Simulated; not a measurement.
Values are calculated unless marked as measured or tabulated.
Species: the gallium ion Ga2+. Configuration: [Ar] 3d10 4s1. Code: a radial shooting solver on a logarithmic mesh with Libxc functionals. Model: non-relativistic Kohn-Sham, LDA (Slater exchange, VWN5 correlation), spin-polarised, spherical densities, point nucleus; open shells are filled with parallel spins first.

Normalised radial functions P(r) = r R(r), r in bohr:

r,3p up,3p down,4s up
0.007192,0.0151,0.0151,0.0710
0.009441,0.0252,0.0252,0.0864
0.01239,0.0414,0.0415,0.1026
0.01614,0.0663,0.0663,0.1170
0.02118,0.1057,0.1057,0.1273
0.0278,0.1643,0.1645,0.1278
0.03649,0.2475,0.2477,0.1119
0.0479,0.3572,0.3575,0.0729
0.06237,0.4830,0.4833,0.0094
0.08186,0.6100,0.6105,-0.0777
0.1075,0.6886,0.6891,-0.1668
0.141,0.6500,0.6505,-0.2205
0.1851,0.4249,0.4252,-0.1931
0.2411,0.0063,0.0063,-0.0646
0.3164,-0.5545,-0.5549,0.1423
0.4153,-1.0596,-1.0604,0.3234
0.5451,-1.2984,-1.2993,0.3502
0.7155,-1.1889,-1.1895,0.1595
0.9392,-0.8416,-0.8414,-0.1897
1.223,-0.4681,-0.4666,-0.5395
1.605,-0.1906,-0.1886,-0.7567
2.107,-0.0539,-0.0526,-0.7409
2.766,-0.0095,-0.0092,-0.5278
3.63,-0.0009,-0.0009,-0.2636
4.727,0.0000,0.0000,-0.0892
6.205,0.0000,0.0000,-0.0173
8.144,0.0000,0.0000,-0.0017

3p up: eigenvalue -117.88 eV, 1 radial node at r = 0.242 bohr, <r> = 0.685 bohr, 90 % of the charge inside 1.06 bohr. 3p down: eigenvalue -117.78 eV, 1 radial node at r = 0.242 bohr, <r> = 0.684 bohr, 90 % of the charge inside 1.05 bohr. 4s up: eigenvalue -26.576 eV, 3 radial nodes at r = 0.0644, 0.264, 0.818 bohr, <r> = 2.09 bohr, 90 % of the charge inside 3.08 bohr.

Run time: the run behind this took 3 s of wall time on one thread (processor not recorded).
